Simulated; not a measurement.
Consider the substitution at a C–C bond: `CCCC(C)O` + `[OH][Zr]([OH])([Cl])[c]1ccccc1` → `C[O][Zr]([OH])([Cl])[c]1ccccc1` + `CCC(C)O`.

Gas-phase electronic energies from the program, PBE0-D4/def2-TZVP geometries. CCSD(T)/CBS is the MP2 limit (def2-TZVPP, def2-QZVPP) plus CCSD(T) − MP2 in def2-TZVPP, frozen cores. DFT in def2-TZVPP. B3LYP here is the variant with VWN-RPA as its local correlation; programs differ in this. HSE06 is defined as in plane-wave codes. def2 core potentials past Kr. For Zr outer-core shells are correlated without core-valence functions, which leaves a few kJ/mol of doubt a bond. Each species was taken in one conformer, which may not be the lowest.

`CCCC(C)O`:

```xyz
18

C     0.581   -2.437    0.384
C     0.646   -0.923    0.491
C    -0.559   -0.241   -0.135
C    -0.606    1.268    0.055
C     0.528    1.995   -0.630
O    -1.805    1.806   -0.482
H     1.458   -2.909    0.833
H    -0.305   -2.830    0.889
H     0.531   -2.754   -0.661
H     0.720   -0.632    1.546
H     1.563   -0.565    0.012
H    -0.601   -0.457   -1.209
H    -1.471   -0.670    0.303
H    -0.560    1.482    1.136
H     0.403    3.073   -0.513
H     0.533    1.765   -1.698
H     1.492    1.713   -0.205
H    -2.546    1.314   -0.118
```

`[OH][Zr]([OH])([Cl])[c]1ccccc1`:

Cartesian coordinates in Å:
```
O 2.389 0.295 2.282
Zr 0.482 0.256 2.210
O -0.317 -1.259 3.053
Cl -0.455 2.285 3.006
C -0.022 0.072 0.067
C 0.804 0.617 -0.924
C 0.450 0.576 -2.265
C -0.744 -0.019 -2.646
C -1.581 -0.570 -1.686
C -1.220 -0.524 -0.347
H 3.298 0.216 2.558
H -0.509 -1.977 3.649
H 1.747 1.084 -0.650
H 1.106 1.005 -3.015
H -1.023 -0.053 -3.693
H -2.514 -1.036 -1.983
H -1.890 -0.967 0.386
```

`C[O][Zr]([OH])([Cl])[c]1ccccc1`:

```xyz
20

C     2.111   -1.221   -2.807
O     1.784   -1.144   -1.457
Zr    1.510   -1.041    0.417
O     2.856   -0.045    1.346
Cl    1.166   -3.209    1.329
C    -0.361    0.121    0.638
C    -1.445   -0.115   -0.217
C    -2.653    0.547   -0.058
C    -2.804    1.471    0.967
C    -1.746    1.728    1.827
C    -0.542    1.060    1.661
H     3.072   -0.735   -2.999
H     1.343   -0.721   -3.407
H     2.176   -2.266   -3.124
H     3.699    0.334    1.577
H    -1.353   -0.832   -1.030
H    -3.479    0.345   -0.732
H    -3.747    1.991    1.094
H    -1.862    2.451    2.628
H     0.274    1.281    2.345
```

`CCC(C)O`:

Cartesian coordinates in Å:
```
C -1.778 -0.101 0.735
C -0.613 0.568 0.025
C 0.552 -0.371 -0.255
C 1.685 0.327 -0.970
O 1.097 -0.905 0.942
H -2.615 0.589 0.860
H -2.144 -0.965 0.171
H -1.500 -0.442 1.737
H -0.242 1.409 0.621
H -0.955 0.981 -0.930
H 0.186 -1.196 -0.888
H 2.068 1.146 -0.357
H 1.346 0.735 -1.925
H 2.503 -0.370 -1.159
H 0.411 -1.404 1.391
```

Task: Is it downhill or uphill in electronic energy at CCSD(T)/CBS, and by how much? (An estimate is asked.)

Result: Computed: Uphill: ΔE = +43.0 kJ/mol.

Task: What do these levels give: revPBE-D4, r2SCAN-D4, B97M-V, PBE0-D4, BHLYP-D4, PBE0, B3LYP, HSE06, CAM-B3LYP, CCSD(T)/def2-SVP, SCS-MP2/def2-TZVPP, CCSD/def2-TZVPP? (Best estimate.)

Result: Computed: revPBE-D4 36.6, r2SCAN-D4 38.1, B97M-V 38.1, PBE0-D4 39.4, BHLYP-D4 35.1, PBE0 38.8, B3LYP 31.9, HSE06 38.6, CAM-B3LYP 35.2, CCSD(T)/def2-SVP 31.7, SCS-MP2/def2-TZVPP 38.2, CCSD/def2-TZVPP 39.2 kJ/mol.

Largest T1 diagnostic among the species: 0.015.

At CCSD(T), def2-SVP lies −11.3 kJ/mol from the extrapolated value and def2-TZVPP −4.5 kJ/mol. From BLYP to BHLYP (50 % exact exchange), in def2-TZVPP and without D4, ΔE moves by +7.0 kJ/mol. Leaving LDA and LC-ωPBE aside and taking each functional with its dispersion term where it has one, the values, not all of them listed here, spread over 11.6 kJ/mol, from BLYP-D4 to ωB97M-V. LDA lies +5.6 kJ/mol from PBE without D4.

Wall-clock times of runs on species here (15 to 20 atoms): revPBE-D4/def2-TZVPP single point (4 runs), 1.4 to 5.5 s each on 2 to 4 threads, plus one NVIDIA H100 GPU for 3 of the runs; BLYP-D4/def2-TZVPP single point (4 runs), 1.4 to 6 s each on 2 to 4 threads, plus one NVIDIA H100 GPU for 3 of the runs; LC-wPBE/def2-TZVPP single point (4 runs), 1.8 to 5.5 s each on 2 to 4 threads, plus one NVIDIA H100 GPU for 3 of the runs; B97M-V/def2-TZVPP single point (4 runs), 4.4 to 7 s each on 2 to 4 threads, plus one NVIDIA H100 GPU for 3 of the runs; MP2/def2-QZVPP single point (4 runs), 4.9 to 21 s each on 2 to 4 threads, plus one NVIDIA H100 GPU for 3 of the runs; PBE0-D4/def2-TZVP vibrational analysis, 2.1 min on 4 threads. They ran on AMD EPYC 7R13 or Intel Xeon 6975P-C (where recorded). Some hosts and some GPUs were shared, and the program was a development build.
